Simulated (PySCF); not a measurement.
C₆ coefficients of unlike pairs at UHF

Calculated with PySCF 2.14 from the dipole response of each species, C₆(A,B) = (3/π) ∫ α_A(iu) α_B(iu) du, in atomic units, from isotropic polarisabilities. For ions this is the dispersion term alone; charge-induced terms of lower order in 1/R come first.

```
species                configuration                                                                               basis     relativity  α (bohr³)  C₆ (like pair)
 Si(2+)                [Ne] 3s2 (1S)           x2c-TZVPPall with one added diffuse shell each of s, p, d type (6s6p4d1f)  spin-free X2C      12.44           44.35
 Rn(3+)  [Xe] 4f14 5d10 6s2 6p3 (4S)  aug-cc-pwCVTZ-DK3 with one added diffuse shell each of s, d, f type (12s10p9d6f1g)  spin-free X2C      11.14           81.29
    Sb+       [Kr] 4d10 5s2 5p2 (3P)                                                          aug-cc-pVTZ-DK3 (8s7p5d2f)  spin-free X2C      25.74           209.0
  B(2+)                [He] 2s1 (2S)                                                              def2-TZVPPD (6s3p3d1f)           none      7.920           11.07
```

(1) Estimate C₆ for B(2+) with Rn(3+).

No spin-orbit coupling is included, so Rn(3+), close to jj coupling, stand for model states.

The other pairs:

```json
{"pair": "B(2+), Sb+", "C₆": "46.28"}
{"pair": "Sb+, Rn(3+)", "C₆": "122.6"}
{"pair": "Sb+, Si(2+)", "C₆": "96.04"}
{"pair": "Rn(3+), Si(2+)", "C₆": "55.14"}
{"pair": "B(2+), Si(2+)", "C₆": "21.62"}
```

## Answers

(1) The integral gives 24.89. The combination rule 2 C_A C_B / (C_A α_B/α_A + C_B α_A/α_B) gives 24.54 and the geometric mean 30.00.
